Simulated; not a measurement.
All-electron atom: the lead ion Pb2+ in [Xe] 4f14 5d10 6s1.75 6d0.25 (fractional occupations, a model configuration). Method: scalar-relativistic Kohn-Sham, SCAN, spin-polarised, spherical densities, finite nucleus; open shells are filled with parallel spins first (spin-orbit coupling, left out, can overturn this in heavy ions); meta-GGA in the generalised Kohn-Sham scheme; Fermi nuclear charge, rms radius 5.5012 fm; computed with a radial shooting solver on a logarithmic mesh with Libxc functionals.

Normalised radial functions P(r) = r R(r), r in bohr:

r	5d up	5d down
0.0007189	0.0000	0.0000
0.0008436	0.0000	0.0000
0.00099	0.0000	0.0000
0.001162	0.0000	0.0000
0.001363	0.0000	0.0000
0.0016	0.0000	0.0000
0.001878	0.0001	0.0001
0.002203	0.0001	0.0001
0.002586	0.0001	0.0001
0.003034	0.0002	0.0002
0.003561	0.0003	0.0003
0.004179	0.0005	0.0005
0.004904	0.0008	0.0008
0.005754	0.0012	0.0012
0.006753	0.0018	0.0018
0.007988	0.0028	0.0028
0.009374	0.0043	0.0043
0.011	0.0064	0.0064
0.01291	0.0096	0.0097
0.01515	0.0143	0.0144
0.01778	0.0212	0.0212
0.02086	0.0309	0.0310
0.02448	0.0446	0.0447
0.02873	0.0633	0.0634
0.03372	0.0882	0.0884
0.03957	0.1202	0.1205
0.04643	0.1594	0.1598
0.05449	0.2049	0.2054
0.06394	0.2533	0.2539
0.07504	0.2987	0.2994
0.08806	0.3314	0.3321
0.1033	0.3389	0.3396
0.1213	0.3078	0.3084
0.1423	0.2278	0.2282
0.167	0.0961	0.0963
0.196	-0.0766	-0.0768
0.23	-0.2621	-0.2627
0.2699	-0.4177	-0.4186
0.3167	-0.4971	-0.4982
0.3717	-0.4636	-0.4647
0.4361	-0.3051	-0.3057
0.5118	-0.0406	-0.0407
0.6006	0.2817	0.2824
0.7048	0.5924	0.5938
0.8271	0.8365	0.8384
0.9707	0.9709	0.9729
1.139	0.9814	0.9831
1.347	0.8844	0.8851
1.581	0.7293	0.7290
1.856	0.5507	0.5493
2.178	0.3801	0.3775
2.555	0.2379	0.2345
2.999	0.1326	0.1298
3.519	0.0643	0.0629
4.13	0.0267	0.0261
4.846	0.0093	0.0090
5.687	0.0026	0.0025
6.674	0.0006	0.0005
7.832	0.0001	0.0001
9.191	0.0000	0.0000
10.79	0.0000	0.0000
12.66	0.0000	0.0000
14.85	0.0000	0.0000

5d up: eigenvalue -39.662 eV, 2 radial nodes at r = 0.183, 0.523 bohr, <r> = 1.29 bohr, 90 % of the charge inside 1.95 bohr. 5d down: eigenvalue -39.617 eV, 2 radial nodes at r = 0.183, 0.523 bohr, <r> = 1.29 bohr, 90 % of the charge inside 1.94 bohr.

Empty levels of this run are not shown, since the potential may be unsettled where no density lies.

Timing: the run behind this needed 0.31 s on one thread (processor not recorded).
